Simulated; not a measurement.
Born–Oppenheimer molecular dynamics of C₃H₁₀O₂Si (16 atoms, charge 0, multiplicity 1). It starts from a relaxed structure.

Theory: RKS r2SCAN-D4/STO-3G.

- ensemble: NVT, Langevin thermostat
- time step: 0.25 fs
- steps asked: 195
- set temperature: 50 K
- friction: 0.001 /fs
- seed: 974840

Frames 1.25 fs apart, positions in Å.

Velocities at 32.5 fs (Å/ps):

```
C -0.29 -3.47 2.77
C 0.65 0.76 0.55
O -0.28 0.17 1.65
Si 0.29 0.88 -1.43
C -1.62 0.94 -0.17
O 0.73 -0.43 0.03
H 0.56 0.60 3.64
H -0.39 2.94 -1.77
H 5.07 5.80 2.27
H -0.66 -0.97 -5.31
H -1.61 -5.70 -2.75
H 4.45 1.36 3.65
H 0.37 5.14 3.67
H 6.50 -17.47 -3.16
H 5.93 -1.97 -6.50
H -1.15 4.99 -1.56
```

```xyz
16
Properties=species:S:1:pos:R:3 time_fs=32.5 energy_less_start_eV=0.048 T=29
C 0.600 -2.602 -0.528
C 0.812 -1.213 0.144
O -0.161 -0.277 -0.429
Si 0.016 1.240 0.360
C -1.163 2.335 -0.576
O -0.201 1.139 2.053
H -0.337 -3.054 -0.164
H 0.532 -2.503 -1.616
H 1.453 -3.254 -0.281
H 1.864 -0.905 -0.052
H 0.670 -1.316 1.238
H 1.380 1.730 0.288
H -2.217 2.123 -0.326
H -1.038 2.207 -1.659
H -0.981 3.396 -0.336
H -1.158 0.808 2.164
16
Properties=species:S:1:pos:R:3 time_fs=33.8 energy_less_start_eV=0.050 T=28
C 0.600 -2.607 -0.524
C 0.813 -1.213 0.144
O -0.161 -0.277 -0.427
Si 0.016 1.241 0.358
C -1.165 2.337 -0.576
O -0.200 1.138 2.053
H -0.335 -3.054 -0.160
H 0.532 -2.499 -1.619
H 1.458 -3.248 -0.279
H 1.864 -0.905 -0.058
H 0.670 -1.324 1.237
H 1.386 1.732 0.292
H -2.215 2.130 -0.323
H -1.031 2.185 -1.662
H -0.974 3.392 -0.345
H -1.161 0.814 2.162
16
Properties=species:S:1:pos:R:3 time_fs=35.0 energy_less_start_eV=0.054 T=25
C 0.599 -2.611 -0.520
C 0.813 -1.212 0.143
O -0.161 -0.277 -0.425
Si 0.017 1.243 0.357
C -1.168 2.338 -0.576
O -0.199 1.138 2.052
H -0.332 -3.056 -0.157
H 0.533 -2.494 -1.619
H 1.461 -3.244 -0.277
H 1.865 -0.903 -0.061
H 0.673 -1.331 1.241
H 1.390 1.734 0.293
H -2.211 2.136 -0.320
H -1.026 2.165 -1.658
H -0.968 3.387 -0.356
H -1.164 0.821 2.161
16
Properties=species:S:1:pos:R:3 time_fs=36.2 energy_less_start_eV=0.056 T=24
C 0.599 -2.614 -0.517
C 0.813 -1.212 0.142
O -0.161 -0.277 -0.422
Si 0.018 1.244 0.355
C -1.170 2.340 -0.577
O -0.199 1.137 2.052
H -0.330 -3.062 -0.154
H 0.534 -2.491 -1.615
H 1.462 -3.244 -0.275
H 1.867 -0.899 -0.061
H 0.680 -1.338 1.247
H 1.392 1.736 0.292
H -2.208 2.142 -0.319
H -1.023 2.148 -1.650
H -0.963 3.386 -0.369
H -1.167 0.827 2.160
16
Properties=species:S:1:pos:R:3 time_fs=37.5 energy_less_start_eV=0.052 T=25
C 0.599 -2.616 -0.514
C 0.813 -1.213 0.141
O -0.161 -0.277 -0.419
Si 0.020 1.245 0.354
C -1.172 2.341 -0.577
O -0.199 1.136 2.051
H -0.329 -3.070 -0.151
H 0.537 -2.490 -1.607
H 1.463 -3.248 -0.273
H 1.868 -0.895 -0.059
H 0.691 -1.342 1.252
H 1.391 1.737 0.288
H -2.209 2.147 -0.318
H -1.024 2.134 -1.639
H -0.958 3.390 -0.382
H -1.170 0.833 2.159
16
Properties=species:S:1:pos:R:3 time_fs=38.8 energy_less_start_eV=0.048 T=28
C 0.599 -2.617 -0.511
C 0.812 -1.214 0.141
O -0.161 -0.277 -0.417
Si 0.021 1.247 0.353
C -1.173 2.342 -0.578
O -0.200 1.135 2.050
H -0.329 -3.082 -0.148
H 0.539 -2.492 -1.599
H 1.462 -3.255 -0.270
H 1.867 -0.890 -0.054
H 0.704 -1.344 1.252
H 1.389 1.736 0.282
H -2.215 2.151 -0.317
H -1.028 2.122 -1.631
H -0.953 3.398 -0.396
H -1.171 0.840 2.157
16
Properties=species:S:1:pos:R:3 time_fs=40.0 energy_less_start_eV=0.046 T=29
C 0.599 -2.618 -0.509
C 0.812 -1.216 0.140
O -0.161 -0.277 -0.414
Si 0.023 1.248 0.353
C -1.174 2.343 -0.578
O -0.200 1.134 2.049
H -0.328 -3.093 -0.145
H 0.542 -2.495 -1.592
H 1.458 -3.263 -0.267
H 1.865 -0.886 -0.048
H 0.719 -1.343 1.250
H 1.385 1.736 0.273
H -2.223 2.155 -0.316
H -1.035 2.112 -1.630
H -0.949 3.407 -0.411
H -1.173 0.846 2.155
16
Properties=species:S:1:pos:R:3 time_fs=41.2 energy_less_start_eV=0.045 T=28
C 0.600 -2.619 -0.505
C 0.812 -1.217 0.141
O -0.161 -0.278 -0.411
Si 0.025 1.250 0.352
C -1.175 2.343 -0.578
O -0.201 1.134 2.048
H -0.325 -3.103 -0.144
H 0.544 -2.499 -1.590
H 1.454 -3.272 -0.265
H 1.861 -0.882 -0.043
H 0.734 -1.339 1.246
H 1.383 1.735 0.263
H -2.230 2.159 -0.316
H -1.044 2.104 -1.636
H -0.948 3.413 -0.428
H -1.176 0.852 2.154
16
Properties=species:S:1:pos:R:3 time_fs=42.5 energy_less_start_eV=0.045 T=29
C 0.600 -2.619 -0.502
C 0.812 -1.219 0.141
O -0.161 -0.278 -0.408
Si 0.027 1.251 0.352
C -1.176 2.344 -0.578
O -0.201 1.133 2.046
H -0.320 -3.109 -0.144
H 0.545 -2.505 -1.592
H 1.448 -3.280 -0.263
H 1.858 -0.879 -0.042
H 0.746 -1.333 1.244
H 1.383 1.736 0.251
H -2.233 2.164 -0.316
H -1.056 2.098 -1.645
H -0.949 3.414 -0.446
H -1.179 0.858 2.151
16
Properties=species:S:1:pos:R:3 time_fs=43.8 energy_less_start_eV=0.047 T=29
C 0.601 -2.620 -0.499
C 0.813 -1.221 0.142
O -0.161 -0.279 -0.406
Si 0.029 1.252 0.352
C -1.177 2.345 -0.577
O -0.202 1.133 2.045
H -0.314 -3.112 -0.145
H 0.546 -2.512 -1.595
H 1.442 -3.287 -0.261
H 1.857 -0.877 -0.044
H 0.754 -1.326 1.245
H 1.387 1.738 0.239
H -2.231 2.171 -0.316
H -1.071 2.096 -1.652
H -0.952 3.412 -0.465
H -1.183 0.865 2.148
16
Properties=species:S:1:pos:R:3 time_fs=45.0 energy_less_start_eV=0.048 T=28
C 0.602 -2.621 -0.496
C 0.814 -1.223 0.142
O -0.161 -0.280 -0.403
Si 0.031 1.254 0.352
C -1.178 2.346 -0.578
O -0.203 1.132 2.043
H -0.311 -3.113 -0.145
H 0.546 -2.521 -1.597
H 1.438 -3.292 -0.259
H 1.857 -0.877 -0.050
H 0.759 -1.319 1.250
H 1.392 1.740 0.227
H -2.226 2.180 -0.315
H -1.087 2.096 -1.654
H -0.956 3.410 -0.482
H -1.186 0.872 2.145
16
Properties=species:S:1:pos:R:3 time_fs=46.2 energy_less_start_eV=0.047 T=30
C 0.603 -2.622 -0.493
C 0.815 -1.224 0.144
O -0.162 -0.281 -0.401
Si 0.033 1.255 0.352
C -1.179 2.346 -0.579
O -0.203 1.132 2.041
H -0.311 -3.111 -0.144
H 0.546 -2.530 -1.594
H 1.435 -3.295 -0.256
H 1.859 -0.879 -0.060
H 0.760 -1.313 1.257
H 1.399 1.744 0.216
H -2.221 2.189 -0.311
H -1.104 2.100 -1.651
H -0.960 3.409 -0.498
H -1.187 0.879 2.140
```

Of the whole run (49 fs, mean temperature of the second half 26 K): The mean temperature of the second half is 47 % below the set value. A run of 0.049 ps of so small a system gives no equilibrium averages. Limits of this set-up: minimal basis.

Time of the run: 13 min on 1 thread of Arm Neoverse V1, with other jobs on the host, peak memory 0.22 GiB.
